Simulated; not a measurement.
Born–Oppenheimer molecular dynamics of AlF₃H₂O₂ (8 atoms, charge 0, multiplicity 1). It starts at the highest image of a converged band, a first-order saddle point between two minima.

Method: RKS r2SCAN/def2-SVP.

| Quantity | Value |
| --- | --- |
| ensemble | NVE (velocity Verlet) |
| time step | 0.5 fs |
| steps asked | 200 |
| starting velocities drawn for | 300 K |
| seed | 2802 |

Frames 0.5 fs apart, positions in Å.

Velocities at 20.0 fs (Å/ps):

```
Al 1.81 -1.10 1.72
F 1.71 0.94 -3.01
F -1.16 -3.84 -3.32
F -0.38 3.54 2.69
H -29.26 -23.26 -10.53
O -2.04 -1.23 0.08
O -0.11 3.90 1.81
H 11.66 -1.87 3.08
```

```xyz
8
Properties=species:S:1:pos:R:3 time_fs=20.0 energy_less_start_eV=0.057 T=227
Al -0.697 0.059 -0.256
F -0.581 -1.654 0.755
F -1.185 -0.253 -1.812
F -1.671 0.888 0.794
H 0.372 -1.402 0.738
O 1.094 -0.316 -0.131
O 1.043 1.128 0.283
H 1.518 1.552 -0.491
8
Properties=species:S:1:pos:R:3 time_fs=20.5 energy_less_start_eV=0.066 T=215
Al -0.697 0.058 -0.255
F -0.581 -1.654 0.753
F -1.186 -0.255 -1.814
F -1.671 0.890 0.795
H 0.358 -1.413 0.733
O 1.093 -0.317 -0.131
O 1.043 1.130 0.284
H 1.524 1.550 -0.488
8
Properties=species:S:1:pos:R:3 time_fs=21.0 energy_less_start_eV=0.080 T=197
Al -0.696 0.057 -0.254
F -0.580 -1.653 0.752
F -1.186 -0.257 -1.815
F -1.671 0.892 0.796
H 0.346 -1.425 0.729
O 1.092 -0.318 -0.131
O 1.043 1.132 0.284
H 1.528 1.548 -0.483
8
Properties=species:S:1:pos:R:3 time_fs=21.5 energy_less_start_eV=0.096 T=178
Al -0.695 0.057 -0.253
F -0.579 -1.653 0.750
F -1.187 -0.259 -1.817
F -1.671 0.894 0.797
H 0.336 -1.435 0.725
O 1.091 -0.318 -0.131
O 1.043 1.134 0.285
H 1.531 1.544 -0.476
8
Properties=species:S:1:pos:R:3 time_fs=22.0 energy_less_start_eV=0.107 T=164
Al -0.694 0.056 -0.252
F -0.579 -1.652 0.749
F -1.188 -0.260 -1.818
F -1.672 0.895 0.799
H 0.331 -1.445 0.721
O 1.090 -0.318 -0.131
O 1.043 1.136 0.285
H 1.534 1.539 -0.467
8
Properties=species:S:1:pos:R:3 time_fs=22.5 energy_less_start_eV=0.111 T=159
Al -0.693 0.056 -0.252
F -0.579 -1.652 0.747
F -1.188 -0.262 -1.820
F -1.672 0.897 0.800
H 0.332 -1.454 0.718
O 1.089 -0.319 -0.132
O 1.043 1.138 0.285
H 1.537 1.533 -0.457
8
Properties=species:S:1:pos:R:3 time_fs=23.0 energy_less_start_eV=0.107 T=164
Al -0.692 0.055 -0.251
F -0.579 -1.652 0.746
F -1.189 -0.264 -1.821
F -1.672 0.899 0.801
H 0.337 -1.462 0.716
O 1.089 -0.319 -0.132
O 1.044 1.140 0.286
H 1.539 1.528 -0.447
8
Properties=species:S:1:pos:R:3 time_fs=23.5 energy_less_start_eV=0.098 T=174
Al -0.691 0.054 -0.250
F -0.580 -1.652 0.744
F -1.189 -0.266 -1.823
F -1.672 0.901 0.802
H 0.347 -1.470 0.714
O 1.088 -0.319 -0.132
O 1.044 1.142 0.286
H 1.543 1.523 -0.437
8
Properties=species:S:1:pos:R:3 time_fs=24.0 energy_less_start_eV=0.091 T=183
Al -0.690 0.054 -0.249
F -0.581 -1.652 0.743
F -1.190 -0.267 -1.824
F -1.672 0.902 0.804
H 0.361 -1.476 0.713
O 1.087 -0.319 -0.132
O 1.044 1.143 0.286
H 1.548 1.519 -0.429
8
Properties=species:S:1:pos:R:3 time_fs=24.5 energy_less_start_eV=0.088 T=187
Al -0.689 0.053 -0.248
F -0.582 -1.652 0.741
F -1.190 -0.269 -1.825
F -1.673 0.904 0.805
H 0.377 -1.482 0.712
O 1.086 -0.319 -0.132
O 1.044 1.145 0.286
H 1.554 1.516 -0.423
8
Properties=species:S:1:pos:R:3 time_fs=25.0 energy_less_start_eV=0.091 T=183
Al -0.688 0.052 -0.248
F -0.583 -1.652 0.740
F -1.191 -0.271 -1.826
F -1.673 0.905 0.806
H 0.394 -1.488 0.712
O 1.085 -0.319 -0.132
O 1.044 1.147 0.287
H 1.563 1.514 -0.419
8
Properties=species:S:1:pos:R:3 time_fs=25.5 energy_less_start_eV=0.099 T=173
Al -0.688 0.052 -0.247
F -0.584 -1.652 0.739
F -1.192 -0.272 -1.827
F -1.673 0.907 0.807
H 0.410 -1.493 0.712
O 1.085 -0.318 -0.132
O 1.043 1.148 0.288
H 1.574 1.513 -0.417
```

Of the whole run (100 fs, mean temperature of the second half 177 K): The conserved energy stayed within 0.23 meV per atom of its start (net change 0.14 meV per atom), so the integration is sound. A run of 0.1 ps of so small a system gives no equilibrium averages. The orbitals stay closed-shell, which can raise the energy where a bond breaks towards radicals; this wasn't checked here.

Time of the run: 11 min on 2 threads of Arm Neoverse V1, on a shared host, peak memory 0.15 GiB.
